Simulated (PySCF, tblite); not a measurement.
Isomers of [C8H20P]+ (charge +1). Method: GFN2-xTB as coded in tblite; computed harmonic values from a numerical Hessian at the method's own geometry, unscaled. The method is semi-empirical: single wavenumbers can be off by several per cent or more. Modes of hydrogen on phosphorus can be 10 to 20 % off. One conformer each.

Electronic energies: PBE0-D3(BJ)/def2-SVP at its own geometries (PySCF, gas phase).

```tsv
SMILES	electronic energy, lowest = 0 (kJ/mol)
CCCC[P@@H+](C)CCC	58.5
CCCC[PH2+]C(C)(C)C	103.9
CC[P+](C)(CC)C(C)C	0.0
CC[P+](CC)(CC)CC	1.7
CCC[P@H+](C)C(C)(C)C	48.4
```

Question: How do GFN2-xTB zero-point energies change the relative energies?

Answer: 
```json
{"SMILES": "CC[P+](C)(CC)C(C)C", "ZPE (kJ/mol)": "683.2", "of it from modes above 1550 cm⁻¹": "360.4", "electronic (kJ/mol)": "0.0", "with ZPE, lowest = 0 (kJ/mol)": "0.0", "lowest mode (cm⁻¹)": "5i", "rings": "0"}
{"SMILES": "CC[P+](CC)(CC)CC", "ZPE (kJ/mol)": "684.6", "of it from modes above 1550 cm⁻¹": "359.9", "electronic (kJ/mol)": "1.7", "with ZPE, lowest = 0 (kJ/mol)": "3.1", "lowest mode (cm⁻¹)": "44", "rings": "0"}
{"SMILES": "CCC[P@H+](C)C(C)(C)C", "ZPE (kJ/mol)": "681.4", "of it from modes above 1550 cm⁻¹": "356.8", "electronic (kJ/mol)": "48.4", "with ZPE, lowest = 0 (kJ/mol)": "46.6", "lowest mode (cm⁻¹)": "37", "rings": "0"}
{"SMILES": "CCCC[P@@H+](C)CCC", "ZPE (kJ/mol)": "683.8", "of it from modes above 1550 cm⁻¹": "354.5", "electronic (kJ/mol)": "58.5", "with ZPE, lowest = 0 (kJ/mol)": "59.1", "lowest mode (cm⁻¹)": "45", "rings": "0"}
{"SMILES": "CCCC[PH2+]C(C)(C)C", "ZPE (kJ/mol)": "680.3", "of it from modes above 1550 cm⁻¹": "352.8", "electronic (kJ/mol)": "103.9", "with ZPE, lowest = 0 (kJ/mol)": "101.1", "lowest mode (cm⁻¹)": "35", "rings": "0"}
```

The zero-point energies span 4.3 kJ/mol, from `CCCC[PH2+]C(C)(C)C` to `CC[P+](CC)(CC)CC`. Slightly imaginary modes are left out of the zero-point energy: `CC[P+](C)(CC)C(C)C` 4.9i cm⁻¹. The order is unchanged.

Question: And how do the electronic energies of GFN2-xTB itself compare?

Answer: `CC[P+](C)(CC)C(C)C` 0.0; `CC[P+](CC)(CC)CC` 6.9; `CCC[P@H+](C)C(C)(C)C` 9.4; `CCCC[P@@H+](C)CCC` 21.9; `CCCC[PH2+]C(C)(C)C` 42.0 kJ/mol, lowest = 0. Against the energies above, taken from the same isomer `CC[P+](C)(CC)C(C)C`, the largest difference is 61.9 kJ/mol. The two levels were optimised apart and needn't hold the same conformer.

Question: What do entropy and thermal enthalpy add at 298.15 K and 1 bar (rigid rotor, harmonic oscillator, one conformer each)?

Answer: 
| SMILES | point group | symmetry number | S (J/(mol K)) | H − H(0) (kJ/mol) | ZPE + H − H(0) − TS (kJ/mol) |
| --- | --- | --- | --- | --- | --- |
| CCC[P@H+](C)C(C)(C)C | C1 | 1 | 475.8 | 38.66 | 578.2 |
| CCCC[P@@H+](C)CCC | C1 | 1 | 477.4 | 37.68 | 579.2 |
| CCCC[PH2+]C(C)(C)C | C1 | 1 | 480.6 | 38.24 | 575.3 |

Not tabulated: `CC[P+](C)(CC)C(C)C` (lowest mode only 5i cm⁻¹); `CC[P+](CC)(CC)CC` (point group not settled).

Wall times with 29 atoms in the input: PBE0-D3(BJ)/def2-SVP geometry optimisation in PySCF (5 runs), 2.2 to 6.5 min each. They ran on one thread of various AMD EPYC and Arm Neoverse processors. The times give a sense of scale. The hosts were shared with other jobs.
